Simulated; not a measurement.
Results of a calculation; reference values are marked as such.
Fm, configuration [Rn] 5f11 7s2 7p1 (not the ground configuration).

Level of theory: scalar-relativistic Kohn-Sham, r2SCAN, spin-polarised, spherical densities, finite nucleus; open shells are filled with parallel spins first (spin-orbit coupling, left out, can overturn this in heavy ions); meta-GGA in the generalised Kohn-Sham scheme; Fermi nuclear charge, rms radius 5.89 fm (estimated from 0.836 A^(1/3) + 0.57 fm) (a radial shooting solver on a logarithmic mesh with Libxc functionals).

Energy parts (eV):
part                       energy
total                  -944144.78
kinetic                1153668.81
electron-nucleus      -2429408.14
Hartree                 346564.79
exchange-correlation    -14970.23

Orbitals (lengths in bohr, moments of r in powers of bohr; r(90%) holds 90 % of the orbital's charge):
orbital  occ.  eigenvalue (eV)       <r^4>      <r^2>      <r>  r(90%)
1s up       1        -142719.2   1.240e-07  0.0002050  0.01200  0.0225
1s down     1        -142719.2   1.240e-07  0.0002050  0.01200  0.0225
2s up       1        -27624.56  0.00001624   0.003025  0.05031  0.0790
2s down     1        -27624.55  0.00001624   0.003025  0.05031  0.0790
2p up       3        -22203.97  0.00001626   0.002845  0.04811  0.0789
2p down     3        -22203.96  0.00001626   0.002845  0.04811  0.0789
3s up       1        -7178.540   0.0005701    0.01941   0.1301   0.191
3s down     1        -7177.896   0.0005700    0.01941   0.1300   0.191
3p up       3        -5698.012   0.0007310    0.02160   0.1363   0.204
3p down     3        -5697.321   0.0007309    0.02160   0.1363   0.204
3d up       5        -4572.043   0.0005733    0.01816   0.1247   0.193
3d down     5        -4571.512   0.0005732    0.01816   0.1247   0.193
4s up       1        -1928.888     0.01103    0.08796   0.2792   0.399
4s down     1        -1928.597     0.01103    0.08799   0.2793   0.399
4p up       3        -1445.639     0.01603     0.1051   0.3043   0.439
4p down     3        -1445.470     0.01603     0.1051   0.3044   0.439
4d up       5        -1014.451     0.01975     0.1138   0.3147   0.464
4d down     5        -1014.226     0.01974     0.1138   0.3147   0.464
4f up       7        -579.2086     0.02014     0.1078   0.3047   0.467
4f down     7        -578.6884     0.02010     0.1078   0.3047   0.467
5s up       1        -450.7094      0.1825     0.3618   0.5691   0.801
5s down     1        -449.0079      0.1813     0.3606   0.5681   0.800
5p up       3        -296.9442      0.3081     0.4659   0.6445   0.914
5p down     3        -294.6121      0.3064     0.4644   0.6434   0.913
5d up       5        -149.0521      0.5883     0.6262   0.7428    1.08
5d down     5        -146.3322      0.5885     0.6254   0.7420    1.08
5f up       7         -13.7694       3.961      1.367    1.060    1.68
5f down     4         -11.2914       4.536      1.431    1.080    1.73
6s up       1         -69.1929       4.250      1.720    1.241    1.76
6s down     1         -67.1991       4.401      1.746    1.250    1.78
6p up       3         -32.3303       11.29      2.728    1.556    2.25
6p down     3         -31.1099       11.92      2.795    1.574    2.28
7s up       1          -6.5285       335.4      14.64    3.593    5.31
7s down     1          -5.9822       283.8      13.62    3.476    5.06
7p up       1          -2.2424        1373      29.40    5.090    7.52
7p down     0          -1.0893       916.7      24.39    4.656    6.75

The highest occupied level is 7p up at -2.242 eV. The spin density at the nucleus is -36.84 e/bohr^3 (1s -0.36, 2s -1.39, 3s -26.36, 4s 34.27, 5s -92.47, 6s 78.69, 7s -29.22). Spin moment in Bohr magnetons: 4. The electron density at the nucleus is 1.368e+07 e/bohr^3 (large components only). The density falls to 0.001 e/bohr^3 at r = 5.42 bohr. Summed over all electrons, <r^2> = 106.6 bohr^2, which gives a Langevin (diamagnetic) susceptibility term of -84.4 x 10^-6 cm^3/mol.

Cost: the run behind this needed 0.43 s (wall time) on one thread (processor not recorded).
